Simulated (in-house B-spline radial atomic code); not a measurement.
Atomic self-consistent-field run: Cf VII (Cf6+). Computed with an all-electron radial atomic-structure program (B-spline basis): Dirac-Kohn-Sham BLYP, spherical fractional occupations, Fermi nucleus of rms radius 5.84348 fm.

Command:
```bash
python run_scf.py task.json out
```
Settings (nuclear radius in fm, mass in u):
```
Z                98
configuration    [Rn] 5f6
hamiltonian      dirac
method           b88,lyp
spin_polarised   False
nucleus          fermi
rms_radius       5.84348
atomic_mass      251.07959
speed_of_light   137.035999084
```

Output (hartree, bohr):
```
 radial grid: 68 intervals, B-splines of order 8, outer radius 28.6567 bohr

 iter        energy (Eh)    residual
    1      -33045.877083    2.05e+00
    2      -33060.482635    6.58e-01
    3      -33068.545962    1.58e-01
    4      -33068.984352    4.76e-02
    5      -33069.018899    2.01e-02
    6      -33069.025944    3.63e-03
    7      -33069.026118    1.34e-03
    8      -33069.026176    7.14e-05
    9      -33069.026177    1.30e-06
   10      -33069.026177    4.91e-08

 total energy                    -33069.02618
 kinetic                           41979.4903
 electron-nucleus                 -86441.5299
 Hartree                           11930.3646
 exchange-correlation               -537.3512

 first-order corrections (not in the total)
   Gaunt                            53.1471
   retardation                      -5.5620
   frequency dependence             -1.3547
   self-energy                      44.9493
   Uehling                         -12.4199
   Wichmann-Kroll                    0.7070
   recoil                            0.0396

 orbital      occ     eigenvalue          <r>       <r^2>       <1/r>     <1/r^2>       <r^4>       r_max    small
 1s1/2      2.000     -4968.6294    0.0124032 0.000218151     137.751     54768.3 1.39191e-07    0.007212  1.48e-01
 2s1/2      2.000      -953.5773    0.0511657  0.00317705     35.3689     9256.92 1.82419e-05     0.04398  3.53e-02
 2p1/2      2.000      -922.9864    0.0409987  0.00215169     35.4098     3041.43  1.0181e-05     0.03075  3.55e-02
 2p3/2      4.000      -729.4392    0.0520839  0.00330912     24.5304     828.848 2.15676e-05     0.04049  2.92e-02
 3s1/2      2.000      -247.8948     0.133624   0.0206071     12.7702     2216.01 0.000647393      0.1246  1.22e-02
 3p1/2      2.000      -233.6225     0.124948   0.0183565     12.6964     759.795 0.000540761      0.1148  1.22e-02
 3p3/2      4.000      -188.2929     0.144788   0.0243982     9.80867     210.283 0.000932241       0.134  1.03e-02
 3d3/2      4.000      -165.6833     0.124364   0.0181546     9.71294     119.319 0.000579988      0.1025  1.02e-02
 3d5/2      6.000      -156.8399     0.130108   0.0197424      9.1712     103.552 0.000674773      0.1075  9.79e-03
 4s1/2      2.000       -67.7608     0.288705    0.094273     5.48226     620.291   0.0127214      0.2764  4.55e-03
 4p1/2      2.000       -61.1421     0.285791   0.0931477     5.37783     211.035   0.0127084      0.2716  4.46e-03
 4p3/2      4.000       -48.9458     0.323944    0.119216     4.38741     59.3203   0.0206403       0.308  3.73e-03
 4d3/2      4.000       -38.4379     0.318184    0.116626     4.21383     32.4595   0.0208446      0.2948  3.52e-03
 4d5/2      6.000       -36.2486     0.329226    0.124623     4.02288     28.2265    0.023716       0.305  3.35e-03
 5s1/2      2.000       -17.8741     0.588794    0.387679     2.48442     170.183    0.209616      0.5644  1.56e-03
 5p1/2      2.000       -15.1640     0.607008    0.413815     2.37573      55.695     0.24269      0.5765  1.46e-03
 5p3/2      4.000       -12.0350     0.685759      0.5276     2.00226     15.9203    0.394553      0.6491  1.20e-03
 4f5/2      6.000       -22.4085     0.312995    0.114039     3.77972     17.2485   0.0226713      0.2555  3.01e-03
 4f7/2      8.000       -21.8081     0.318296    0.117779     3.70811     16.5284   0.0241027      0.2599  2.94e-03
 5d3/2      4.000        -8.0343     0.748912    0.635709     1.79154     7.83179    0.599303      0.6886  9.97e-04
 5d5/2      6.000        -7.5606     0.774939     0.68048     1.71791     6.81201    0.687185      0.7112  9.40e-04
 6s1/2      2.000        -4.8720      1.23718     1.70216     1.09499     38.9508     4.04121       1.159  4.29e-04
 6p1/2      2.000        -3.9921       1.3403     2.00327    0.999316     11.6464     5.68193       1.239  3.66e-04
 6p3/2      4.000        -3.3678      1.52462     2.58762    0.853603     3.34903     9.43548        1.41  2.88e-04
 5f5/2      2.571        -3.1292      1.00605     1.18467     1.29271     2.86033     2.42201      0.8343  5.65e-04
 5f7/2      3.429        -3.0527       1.0255     1.23098     1.26594     2.72257     2.61719      0.8488  5.46e-04
```

Cost of the run: 3.9 s on 1 thread of Arm Neoverse N1 (shared host).

For the Dirac Hamiltonian the kinetic term is c α·p + (β - 1)c².
